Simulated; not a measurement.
Values are calculated unless marked as measured or tabulated.
The actinium ion Ac54+, 35 electrons, occupied as [Ar] 3d10 4s2 4p5. Level of theory: scalar-relativistic Kohn-Sham, PBE, spin-unpolarised, spherical densities, point nucleus (a radial shooting solver on a logarithmic mesh with Libxc functionals).

Unscreened Slater integrals over Kohn-Sham orbitals (eV). Empty in this configuration: 4d.

\begin{tabular}{lr}
integral & value \\ \hline
F0(4p,4p) & 76.767 \\
F2(4p,4p) & 39.758 \\
F0(4p,4s) & 78.219 \\
G1(4p,4s) & 52.405 \\
F0(4p,3d) & 97.027 \\
F2(4p,3d) & 28.524 \\
G1(4p,3d) & 9.2051 \\
G3(4p,3d) & 9.3813 \\
F0(4p,3p) & 95.389 \\
F2(4p,3p) & 30.418 \\
G0(4p,3p) & 8.3253 \\
G2(4p,3p) & 9.9739 \\
F0(4p,4d) & 77.136 \\
F2(4p,4d) & 39.267 \\
G1(4p,4d) & 48.392 \\
G3(4p,4d) & 31.170 \\
F0(4s,4s) & 79.837 \\
F0(4s,3d) & 99.710 \\
G2(4s,3d) & 9.7863 \\
F0(4s,3p) & 97.978 \\
G1(4s,3p) & 10.141 \\
F0(4s,4d) & 78.670 \\
G2(4s,4d) & 39.004 \\
F0(3d,3d) & 174.92 \\
F2(3d,3d) & 89.726 \\
F4(3d,3d) & 57.873 \\
F0(3d,3p) & 163.64 \\
F2(3d,3p) & 78.683 \\
G1(3d,3p) & 85.534 \\
G3(3d,3p) & 56.739 \\
F0(3d,4d) & 99.112 \\
F2(3d,4d) & 30.401 \\
F4(3d,4d) & 15.490 \\
G0(3d,4d) & 9.5590 \\
G2(3d,4d) & 12.413 \\
G4(3d,4d) & 9.8554 \\
F0(3p,3p) & 157.18 \\
F2(3p,3p) & 78.429 \\
F0(3p,4d) & 96.559 \\
F2(3p,4d) & 30.425 \\
G1(3p,4d) & 7.4327 \\
G3(3p,4d) & 7.8870 \\
F0(4d,4d) & 77.787 \\
F2(4d,4d) & 39.476 \\
F4(4d,4d) & 26.962 \\
\end{tabular}

Derived for the open shells (J is the average intra-shell exchange parameter used in DFT+U). 4p: J = F2/5 = 7.952 eV.

Run time: the run behind this took 0.11 s of wall time on one thread (processor not recorded).
